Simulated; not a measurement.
# Worked example: C4H7NO + CH7GeN → C3H5NO + C2H9GeN

Species: C4H7NO (methacrylamide) `C=C(C)C(N)=O`, singlet; CH7GeN `C[NH][GeH3]`, singlet; C3H5NO (acrylamide) `C=CC(N)=O`, singlet; C2H9GeN `CC[NH][GeH3]`, singlet. The partners trade CH3 for H; both sit on C, so the bond types are kept.

Shapes, held fixed at every level: PBE0-D4/def2-TZVP. Flexible molecules stand in one conformer, not always the lowest. Programs: an electronic-structure code. The zero-point and thermal change to 298 K, harmonic and unscaled (PBE0-D4/def2-TZVP), is +0.5 kJ/mol.

At CCSD(T)/def2-TZVPP; 1 Eh = 2625.50 kJ/mol:

```
species   energy (Eh)
 C4H7NO   -286.150433
 CH7GeN  -2172.505390
 C3H5NO   -246.905505
C2H9GeN  -2211.749188
```

Work out ΔH(298 K) of the reaction at this level.


1. Products less reactants: (-246.905505) + (-2211.749188) − [(-286.150433) + (-2172.505390)] = 0.001130 Eh = +3.0 kJ/mol.
2. With the thermal change: +3.0 + (+0.5) = +3.5 kJ/mol.

Other levels give -2.8 (HF/def2-TZVPP) to +4.6 kJ/mol (PBE0-D4/def2-TZVPP). No measured value is set beside it here. Relativity is left out for Ge unless named. Correlated rows may include outer-core shells of Ge, which these sets cover unevenly.

Timing: 28 timed runs behind this (inputs of 10 to 13 atoms) needed 2.2 s to 5.8 min of wall time each (median 9 s), on 2 to 4 threads of AMD EPYC 7R13 or Arm Neoverse V1 (where recorded), plus one NVIDIA H100 GPU for 2 of the runs. Some hosts and some GPUs were shared, so the times are rough. The program was a development build.
